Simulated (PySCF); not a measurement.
Computed data (PySCF 2.14): GFN2-xTB structure, shieldings: GIAO PBE0/pcSseg-1. Relativity neglected, one computed conformer, equivalent nuclei averaged, gas phase.

References, each an isolated molecule treated in the same way: ¹H (σref 31.72), ¹³C (σref 186.93) against TMS. Shifts are as computed. Against solution values, carbons near 30 ppm lie about +3 ppm off and those near 130 ppm about +5 ppm. Of 1309 compounds with measured shifts, 239 miss one by over three times the rms of a fit or turn the order of signals round; such compounds aren't used in these exercises.

Task: Order these molecules by the shift of their most deshielded carbon-bound hydrogen, lowest δ first.
A. COCc1nocc1O[SiH3]
B. C=C=CC#C[SiH2]C
C. C=CC#CC(=C)[SiH3]

Result: B (5.64 ppm, hydrogen on a terminal carbon of a cumulated C=C=C unit), C (6.55 ppm, hydrogen on a terminal =CH2 carbon), A (8.28 ppm, hydrogen on an aromatic CH next to the ring oxygen).

Task: Order these molecules by the shift of their most shielded carbon, lowest δ first.
A. CCOc1nocc1O[SiH3]
B. COCc1nocc1O[SiH3]
C. C=C=CC#C[SiH2]C
D. C=CC#CC(=C)[SiH3]

Result: C (-4.6 ppm, methyl carbon bonded to Si), A (14.8 ppm, methyl carbon), B (59.5 ppm, methyl carbon bonded to O), D (100.8 ppm, alkyne carbon).

Task: How many ¹³C and ¹H signals does each give (equivalence by symmetry and fast rotation, but not about amide C–N or C=N bonds)? `C=CC#CC(=C)[SiH3]`, `C=C=CC#C[SiH2]C`, `COCc1nocc1O[SiH3]`, `CCOc1nocc1O[SiH3]`

Result: C=CC#CC(=C)[SiH3]: 6 C, 6 H; C=C=CC#C[SiH2]C: 6 C, 4 H; COCc1nocc1O[SiH3]: 5 C, 4 H; CCOc1nocc1O[SiH3]: 5 C, 4 H.

Time and hardware: 4 timed runs behind this (PBE0/pcSseg-1 NMR shielding; inputs of 15 to 19 atoms) took 21 s to 1.7 min of wall time each, on one thread of Arm Neoverse N1 or Arm Neoverse V2. The hosts were shared, so the times are rough.
